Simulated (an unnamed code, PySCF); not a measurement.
Mean bond length (Å) of eight silicon and germanium compounds: PBE-D3(BJ) beside ωB97X-D3(BJ), computed with the unnamed code and PySCF for isolated molecules in the bases named; differences from unrounded values. The eight are the first of their class met in an unordered collection, after screening for sound electronic states; none was chosen by its value. Each level has its own optimised geometry.

| molecule | basis | ωB97X-D3(BJ) | PBE-D3(BJ) | difference |
|---|---|---|---|---|
| difluoro(fluorosilyl)silane (F₃H₃Si₂), SMILES F[SiH2][SiH](F)F | def2-SVP | 1.666 | 1.682 | 0.015 |
| B(GeH3)(OH)2 (BGeH₅O₂), SMILES O[B](O)[GeH3] | def2-SVP | 1.420 | 1.431 | 0.011 |
| C3H6FNSi, SMILES [C@H](C#C)([SiH2]F)N | def2-SVP | 1.352 | 1.362 | 0.010 |
| C3H7NSi, SMILES C=C=CN[SiH3] | def2-SVP | 1.323 | 1.333 | 0.009 |
| C₃H₁₀Si₂, SMILES [SiH3][C@H]1C[C@@H]1[SiH3] | def2-SVP | 1.441 | 1.452 | 0.010 |
| C₂H₉ClOSi₂, SMILES C[SiH2]O[Si@@H](C)Cl | def2-SVP | 1.443 | 1.454 | 0.011 |
| CH₈FNSi₂, SMILES N[SiH2][SiH2]CF | def2-SVP | 1.468 | 1.480 | 0.012 |
| CH10Si4, SMILES [SiH3][Si@@H]1C[SiH2][SiH2]1 | def2-SVP | 1.666 | 1.681 | 0.015 |

PBE-D3(BJ) lies below ωB97X-D3(BJ) in 0 and above it in 8 of the eight; the mean signed difference is 0.012 and the largest 0.015 Å.
